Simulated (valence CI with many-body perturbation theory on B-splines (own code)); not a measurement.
Es84+: electric-dipole lines

Computed by valence CI with perturbative core correlation (CI+MBPT): five valence electrons over a frozen Dirac-Fock core [Ne], radial functions for each j: 9 s, 9 p, 8 d, 6 f, 3 g, 1 h, with the one-electron correlation potential Σ1, the two-electron term Σ2, the three-electron term Σ3, Breit, model QED; selected CI, second order for the rest (own B-spline code, finite nucleus).

No measured spectrum was set against this ion. As an estimate, large intervals hold to a few tenths of a per cent, small ones and those within an open d or f shell to about a per cent. Among the levels kept, up to 620 cm⁻¹ of a level comes from second order outside the variational space, and about a tenth of that is noise between levels of different J, which matters for small intervals.

Lines 1 to 50 of 226 in falling wavelength, among levels below 20988 × 10³ cm⁻¹, chosen from the strongest by gf and those to the six lowest levels. Wavelengths and rates use the calculated energies. Electric multipoles are in the length gauge, E1 and E2 with the static RPA response of the core. Weak lines are less certain than strong ones. Lines between different terms over intervals too small for the method are left out, as are lines whose strength nearly cancels. The highest levels of a list are the least certain.

Levels are named by their leading jj configuration (3d3/2^4 stands for four electrons in 3d with j = 3/2), which in mixed levels can hold well under half, so a name can repeat and another be missing. Letters in brackets count levels of one name in rising energy.

| λ vac (Å) | Upper | Lower | A (s⁻¹) | log gf | Branch % |
| --- | --- | --- | --- | --- | --- |
| 63.54 | (3s 3p1/2^2 3p3/2 3d3/2) J=5/2 [a] | (3s^2 3p1/2 3p3/2 3d3/2) J=3/2 [c] | 3.39e+09 | -1.91 | 1.7 |
| 57.84 | (3s 3p1/2^2 3d3/2^2) J=5/2 | (3s^2 3p1/2 3d3/2^2) J=3/2 | 1.30e+10 | -1.41 | 6.3 |
| 53.07 | (3s 3p1/2^2 3p3/2 3d3/2) J=3/2 [b] | (3s^2 3p1/2 3p3/2 3d3/2) J=3/2 [c] | 7.62e+09 | -1.89 | 0.1 |
| 51.76 | (3s 3p1/2^2 3p3/2 3d3/2) J=7/2 | (3s^2 3p1/2 3p3/2 3d3/2) J=5/2 [b] | 1.97e+10 | -1.20 | 10.5 |
| 48.67 | (3s 3p1/2^2 3d3/2^2) J=1/2 | (3s^2 3p1/2 3d3/2^2) J=1/2 | 4.69e+10 | -1.48 | 24.1 |
| 47.76 | (3s 3p1/2^2 3p3/2 3d3/2) J=1/2 [b] | (3s^2 3p1/2 3p3/2 3d3/2) J=1/2 [b] | 1.94e+10 | -1.88 | 0.1 |
| 46.74 | (3s 3p1/2^2 3d3/2^2) J=3/2 | (3s 3p1/2^2 3p3/2 3d3/2) J=5/2 [b] | 8.28e+09 | -1.96 | 4.9 |
| 46.28 | (3s 3p1/2^2 3p3/2 3d5/2) J=7/2 [a] | (3s^2 3p1/2 3p3/2 3d5/2) J=7/2 [b] | 1.73e+10 | -1.35 | 0.8 |
| 46.27 | (3s 3p1/2^2 3p3/2 3d5/2) J=9/2 | (3s^2 3p1/2 3p3/2 3d5/2) J=9/2 | 2.71e+10 | -1.06 | 29.8 |
| 45.81 | (3s 3p1/2^2 3p3/2^2) J=5/2 | (3s^2 3p1/2 3p3/2^2) J=5/2 | 2.30e+10 | -1.36 | 0.5 |
| 45.74 | (3s 3p1/2^2 3p3/2 3d3/2) J=5/2 [a] | (3s^2 3p1/2 3p3/2 3d3/2) J=7/2 | 5.12e+09 | -2.02 | 2.5 |
| 45.31 | (3s 3p1/2^2 3p3/2 3d5/2) J=7/2 [a] | (3s^2 3p1/2 3p3/2 3d5/2) J=5/2 [b] | 2.70e+10 | -1.18 | 1.3 |
| 44.80 | (3s 3p1/2^2 3p3/2 3d3/2) J=5/2 [b] | (3s^2 3p1/2 3p3/2 3d3/2) J=3/2 [c] | 8.32e+09 | -1.82 | 0.0 |
| 44.54 | (3s^2 3p1/2 3p3/2 3d3/2) J=3/2 [a] | (3s^2 3p1/2 3p3/2^2) J=1/2 | 2.82e+08 | -3.47 | 0.0 |
| 44.30 | (3s 3p1/2^2 3p3/2 3d3/2) J=3/2 [a] | (3s^2 3p1/2 3p3/2 3d3/2) J=3/2 [b] | 1.15e+10 | -1.87 | 1.2 |
| 44.20 | (3s 3p1/2^2 3d3/2^2) J=5/2 | (3s 3p1/2^2 3p3/2 3d3/2) J=5/2 [b] | 2.85e+10 | -1.30 | 13.9 |
| 43.89 | (3s 3p1/2^2 3p3/2 3d3/2) J=3/2 [a] | (3s^2 3p1/2 3p3/2 3d3/2) J=1/2 [a] | 1.13e+10 | -1.89 | 1.2 |
| 43.55 | (3s 3p1/2^2 3p3/2 3d3/2) J=1/2 [a] | (3s^2 3p1/2 3p3/2 3d3/2) J=3/2 [b] | 3.17e+10 | -1.74 | 14.9 |
| 43.48 | (3s 3p1/2^2 3p3/2 3d5/2) J=9/2 | (3s^2 3p1/2 3p3/2 3d5/2) J=7/2 [a] | 5.94e+10 | -0.77 | 65.3 |
| 43.36 | (3s 3p1/2^2 3p3/2^2) J=5/2 | (3s^2 3p1/2 3p3/2^2) J=3/2 | 4.09e+10 | -1.16 | 0.9 |
| 43.31 | (3s 3p1/2^2 3p3/2 3d5/2) J=5/2 | (3s^2 3p1/2 3p3/2 3d5/2) J=5/2 [a] | 3.88e+10 | -1.18 | 1.0 |
| 43.21 | (3s 3p1/2^2 3p3/2 3d5/2) J=7/2 [b] | (3s^2 3p1/2 3p3/2 3d5/2) J=7/2 [b] | 7.30e+09 | -1.79 | 0.1 |
| 43.15 | (3s 3p1/2^2 3p3/2 3d3/2) J=1/2 [a] | (3s^2 3p1/2 3p3/2 3d3/2) J=1/2 [a] | 2.10e+10 | -1.93 | 9.8 |
| 43.14 | (3s 3p1/2^2 3p3/2 3d3/2) J=5/2 [a] | (3s^2 3p1/2 3p3/2 3d3/2) J=5/2 [a] | 3.77e+10 | -1.20 | 18.6 |
| 43.09 | (3s 3p1/2^2 3p3/2 3d3/2) J=7/2 | (3s^2 3p1/2 3p3/2 3d3/2) J=7/2 | 3.91e+10 | -1.06 | 20.8 |
| 42.84 | (3s 3p1/2^2 3p3/2^2) J=1/2 | (3s^2 3p1/2 3p3/2^2) J=1/2 | 5.32e+10 | -1.53 | 0.9 |
| 42.78 | (3s 3p1/2^2 3p3/2 3d3/2) J=3/2 [a] | (3s^2 3p1/2 3p3/2 3d3/2) J=5/2 [a] | 3.17e+10 | -1.46 | 3.3 |
| 42.57 | (3s 3p1/2^2 3p3/2 3d5/2) J=5/2 | (3s^2 3p1/2 3p3/2 3d5/2) J=3/2 [a] | 5.53e+10 | -1.05 | 1.4 |
| 42.37 | (3s 3p1/2^2 3p3/2 3d5/2) J=7/2 [b] | (3s^2 3p1/2 3p3/2 3d5/2) J=5/2 [b] | 1.99e+10 | -1.37 | 0.2 |
| 42.25 | (3s 3p1/2^2 3p3/2 3d5/2) J=1/2 | (3s^2 3p1/2 3p3/2 3d5/2) J=3/2 [b] | 6.58e+10 | -1.45 | 3.8 |
| 42.22 | (3s 3p1/2^2 3p3/2 3d5/2) J=3/2 [b] | (3s^2 3p1/2 3p3/2 3d5/2) J=1/2 | 4.64e+10 | -1.30 | 0.5 |
| 41.85 | (3s 3p1/2^2 3p3/2 3d3/2) J=1/2 [a] | (3s 3p1/2^2 3p3/2^2) J=1/2 | 3.86e+10 | -1.69 | 18.1 |
| 41.69 | (3s 3p1/2^2 3p3/2 3d5/2) J=3/2 [b] | (3s^2 3p1/2 3p3/2 3d5/2) J=3/2 [b] | 6.14e+10 | -1.19 | 0.7 |
| 41.56 | (3s^2 3p1/2 3p3/2 3d3/2) J=1/2 [a] | (3s^2 3p1/2 3p3/2^2) J=1/2 | 3.83e+10 | -1.70 | 6.6 |
| 41.31 | (3s 3p1/2^2 3p3/2 3d3/2) J=5/2 [a] | (3s^2 3p1/2 3p3/2 3d3/2) J=3/2 [a] | 3.38e+10 | -1.29 | 16.6 |
| 41.19 | (3s^2 3p1/2 3p3/2 3d3/2) J=3/2 [b] | (3s^2 3p1/2 3p3/2^2) J=1/2 | 6.75e+09 | -2.16 | 0.1 |
| 41.12 | (3s^2 3p1/2 3p3/2 3d3/2) J=3/2 [a] | (3s^2 3p1/2 3p3/2^2) J=5/2 | 3.92e+10 | -1.40 | 0.8 |
| 41.05 | (3s^2 3p1/2 3d3/2 3d5/2) J=5/2 [a] | (3s^2 3p1/2 3p3/2 3d5/2) J=7/2 [b] | 2.95e+10 | -1.35 | 1.0 |
| 41.00 | (3s 3p1/2^2 3p3/2 3d5/2) J=3/2 [a] | (3s^2 3p1/2 3p3/2 3d5/2) J=5/2 [a] | 7.02e+10 | -1.15 | 2.0 |
| 40.98 | (3s 3p1/2^2 3p3/2 3d3/2) J=3/2 [a] | (3s^2 3p1/2 3p3/2 3d3/2) J=3/2 [a] | 2.49e+10 | -1.60 | 2.6 |
| 40.79 | (3s 3p1/2^2 3d3/2^2) J=3/2 | (3s^2 3p1/2 3d3/2^2) J=5/2 | 9.96e+10 | -1.00 | 58.5 |
| 40.77 | (3s 3p1/2^2 3p3/2 3d5/2) J=7/2 [a] | (3s^2 3p1/2 3p3/2 3d5/2) J=9/2 | 2.03e+10 | -1.39 | 1.0 |
| 40.77 | (3s 3p1/2^2 3p3/2 3d3/2) J=7/2 | (3s^2 3p1/2 3p3/2 3d3/2) J=5/2 [a] | 1.14e+10 | -1.64 | 6.1 |
| 40.71 | (3s 3p1/2^2 3p3/2 3d3/2) J=5/2 [b] | (3s^2 3p1/2 3p3/2 3d3/2) J=5/2 [b] | 3.36e+10 | -1.30 | 0.1 |
| 40.62 | (3s^2 3p1/2 3d3/2 3d5/2) J=7/2 [a] | (3s^2 3p1/2 3p3/2 3d5/2) J=7/2 [b] | 1.64e+10 | -1.49 | 0.6 |
| 40.33 | (3s 3p1/2^2 3p3/2 3d5/2) J=3/2 [a] | (3s^2 3p1/2 3p3/2 3d5/2) J=3/2 [a] | 1.98e+10 | -1.71 | 0.6 |
| 40.28 | (3s^2 3p1/2 3d3/2 3d5/2) J=5/2 [a] | (3s^2 3p1/2 3p3/2 3d5/2) J=5/2 [b] | 3.01e+10 | -1.36 | 1.0 |
| 39.87 | (3s^2 3p1/2 3d3/2 3d5/2) J=7/2 [a] | (3s^2 3p1/2 3p3/2 3d5/2) J=5/2 [b] | 1.05e+10 | -1.70 | 0.4 |
| 39.48 | (3s^2 3p1/2 3d3/2^2) J=5/2 | (3s^2 3p1/2 3p3/2 3d3/2) J=7/2 | 8.17e+10 | -0.94 | 2.0 |
| 39.46 | (3s^2 3p1/2 3p3/2 3d3/2) J=5/2 [a] | (3s^2 3p1/2 3p3/2^2) J=5/2 | 1.96e+10 | -1.56 | 61.1 |

(1) How does gf follow from A for the line at 43.15 Å?

Answers

(1) gf = 1.4992 × (2J+1)_upper × A / σ², with σ = 2317327 cm⁻¹ and 2J+1 = 2: gf = 0.0117.

The run behind this needed 2.6 min on one thread of Arm Neoverse V2. The host was shared with other jobs, which can slow a run.
